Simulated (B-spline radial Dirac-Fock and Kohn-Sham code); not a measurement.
# Core and valence levels of Ra⁵⁹⁺

System: radium as Ra⁵⁹⁺ in the configuration [Ar] 3d10 4s1; nuclear rms radius 5.7211 fm (A = 226).

Level of theory: ΔSCF Dirac-Fock with Breit, self-energy and vacuum polarisation, finite nucleus, configuration average; a radial finite-basis atomic code. Correlation energy is missing from these numbers. Energies are counted from the vacuum level. Subshells whose hole state is unreliable or did not converge are left out.

All terms are in eV, carry their sign (relaxation lowers the binding energy) and add up to the binding energy; ⟨r⟩ is the mean radius of the orbital in the initial state.

| subshell | −ε (Koopmans) | relaxation | Breit | QED | binding energy | ⟨r⟩ (bohr) |
| --- | --- | --- | --- | --- | --- | --- |
| 1s | 108239.6 | -58.52 | -409.75 | -219.29 | 107552.1 | 0.015 |
| 2s | 22898.3 | -21.92 | -50.92 | -35.56 | 22790.0 | 0.060 |
| 2p1/2 | 22166.3 | -25.14 | -83.43 | -2.20 | 22055.6 | 0.049 |
| 2p3/2 | 19070.0 | -20.66 | -46.51 | -4.53 | 18998.3 | 0.059 |
| 3p1/2 | 7872.2 | -4.09 | -18.46 | -0.88 | 7848.8 | 0.145 |
| 3p3/2 | 7125.7 | -3.10 | -10.02 | -1.34 | 7111.3 | 0.161 |
| 3d3/2 | 6633.3 | -4.59 | -8.83 | 0.50 | 6620.4 | 0.139 |
| 3d5/2 | 6477.4 | -4.12 | -6.14 | 0.10 | 6467.3 | 0.143 |
| 4s | 4046.0 | -0.26 | -3.97 | -3.02 | 4038.8 | 0.304 |

For the deepest level, K (1s), the Breit terms make up -0.381 % of the binding energy, QED -0.204 % and orbital relaxation -0.054 %.

Spin-orbit splittings: 2p 3057.3 eV, 3p 737.5 eV, 3d 153.1 eV.

Going to the tabulated ground configuration of the next ion removes an electron from N1 (4s), computed at 4038.8 eV. NIST lists 4040 ± 4 eV as the ionisation energy of this species (semi-empirical), +1.25 eV from the computed value, within the stated uncertainty.
